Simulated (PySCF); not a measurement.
Species: C4H3NO3.
Geometry (PBE0-D3(BJ)/def2-SVP, Å), atoms numbered from 1 in this order:
```
atom  x, y, z in Å
O1     2.4983   -0.6947   -0.4758
N2     1.9594    0.2537    0.0460
O3     2.5091    1.1963    0.5775
C4     0.5287    0.2889    0.0474
C5    -0.3314    1.2239    0.5479
C6    -1.6282    0.7179    0.2531
C7    -1.4301   -0.4709   -0.3958
O8    -0.1189   -0.7329   -0.5217
H9    -0.0482    2.1418    1.0548
H10   -2.5862    1.1745    0.4905
H11   -2.1064   -1.2134   -0.8110
```

Jobs on this species (11 atoms, 58 electrons) with PySCF (density fitting). Hardware of each: one thread of an Intel Xeon 6975P-C, no GPU, on a shared host. Times come from a shared host and carry two figures at best. Peak memory is the resident size of the whole Python process, interpreter and libraries included.

```
                level and settings                                                             work  basis functions  SCF cycles  wall time  peak memory
                     PBE0/pcSseg-2  shieldings, ring-centre shieldings, charges and field gradients              330           ?          ?            ?
                     PBE0/pcSseg-0  shieldings, ring-centre shieldings, charges and field gradients               78          15      4.9 s     0.49 GiB
PBE0-D3(BJ)/def2-SVP, grid level 1                      geometry optimisation from a GFN2-xTB start              127          58       41 s     0.50 GiB
```

Task: Fill in the missing figures.

Result: 
- PBE0/pcSseg-2; shieldings, ring-centre shieldings, charges and field gradients: 40 s, 1.3 GiB, 16 SCF cycles

Task: What do all jobs in the table cost together?

Result: About 86 s; the longest takes about 48 % of that, and about 8.4 times as long as the shortest.
